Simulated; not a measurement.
All-electron atom: Rn3+ in [Hg] 6p3. Calculated with a radial shooting solver on a logarithmic mesh with Libxc functionals: scalar-relativistic Kohn-Sham, r2SCAN, spin-polarised, spherical densities, finite nucleus; open shells are filled with parallel spins first (spin-orbit coupling, left out, can overturn this in heavy ions); meta-GGA in the generalised Kohn-Sham scheme; Fermi nuclear charge, rms radius 5.6915 fm.

Normalised radial functions P(r) = r R(r), r in bohr:

| r | 6s up | 6p down |
|---|---|---|
| 0.002056 | 0.0740 | 0.0048 |
| 0.002831 | 0.0871 | 0.0080 |
| 0.003867 | 0.0984 | 0.0130 |
| 0.005326 | 0.1054 | 0.0214 |
| 0.007276 | 0.1029 | 0.0339 |
| 0.00994 | 0.0852 | 0.0523 |
| 0.01369 | 0.0450 | 0.0779 |
| 0.0187 | -0.0176 | 0.1074 |
| 0.02555 | -0.0933 | 0.1333 |
| 0.03518 | -0.1533 | 0.1382 |
| 0.04806 | -0.1455 | 0.0970 |
| 0.06566 | -0.0354 | -0.0039 |
| 0.09043 | 0.1435 | -0.1370 |
| 0.1235 | 0.2265 | -0.1940 |
| 0.1701 | 0.0566 | -0.0664 |
| 0.2324 | -0.2449 | 0.1809 |
| 0.3175 | -0.2787 | 0.2693 |
| 0.4373 | 0.1322 | -0.0069 |
| 0.5974 | 0.4763 | -0.3721 |
| 0.8161 | 0.2124 | -0.3469 |
| 1.124 | -0.4809 | 0.1671 |
| 1.535 | -0.8844 | 0.6843 |
| 2.098 | -0.7394 | 0.7955 |
| 2.889 | -0.3356 | 0.5061 |
| 3.946 | -0.0798 | 0.1816 |
| 5.435 | -0.0074 | 0.0314 |
| 7.425 | -0.0002 | 0.0026 |
| 10.14 | 0.0000 | 0.0001 |

6s up: eigenvalue -52.791 eV, 5 radial nodes at r = 0.0173, 0.0702, 0.180, 0.402, 0.906 bohr, <r> = 1.80 bohr, 90 % of the charge inside 2.55 bohr. 6p down (empty): eigenvalue -32.151 eV, 4 radial nodes at r = 0.0650, 0.186, 0.435, 1.03 bohr, <r> = 2.13 bohr, 90 % of the charge inside 3.04 bohr.

Run time: the calculation behind this took 0.28 s of wall time on one thread (processor not recorded).
